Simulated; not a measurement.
The numbers below are computed, except where a source is named.
Fm4+, 96 electrons, occupied as [Rn] 5f10 (the NIST ground configuration). Code: a radial shooting solver on a logarithmic mesh with Libxc functionals. Model: scalar-relativistic Kohn-Sham, SCAN, spin-polarised, spherical densities, finite nucleus; open shells are filled with parallel spins first (spin-orbit coupling, left out, can overturn this in heavy ions); meta-GGA in the generalised Kohn-Sham scheme; Fermi nuclear charge, rms radius 5.89 fm (estimated from 0.836 A^(1/3) + 0.57 fm).

Normalised radial functions P(r) = r R(r), r in bohr:

```
   r/bohr * 6p down (the largest magnitude, 0.949, reaches the edge; | marks zero)
 0.001387                             *
 0.001865                             *
 0.002487                             *
 0.003317                             |*
  0.00446                             |*
 0.005948                             |*
 0.007934                             | *
  0.01067                             |  *
  0.01423                             |   *
  0.01898                             |    *
  0.02551                             |    *
  0.03403                             |    *
  0.04538                             | *
  0.06102                           * |
  0.08138                       *     |
   0.1085                      *      |
   0.1459                            *|
   0.1946                             |      *
   0.2617                             |        *
    0.349                            *|
   0.4655                *            |
   0.6259                  *          |
   0.8347                             |      *
    1.113                             |                       *
    1.497                             |                          *
    1.996                             |                 *
    2.663                             |       *
     3.58                             | *
    4.775                             *
```

6p down: eigenvalue -67.443 eV, 4 radial nodes at r = 0.0531, 0.151, 0.342, 0.758 bohr, <r> = 1.51 bohr, 90 % of the charge inside 2.16 bohr.

Time and hardware: the calculation behind this took 0.34 s of wall time on one thread (processor not recorded).
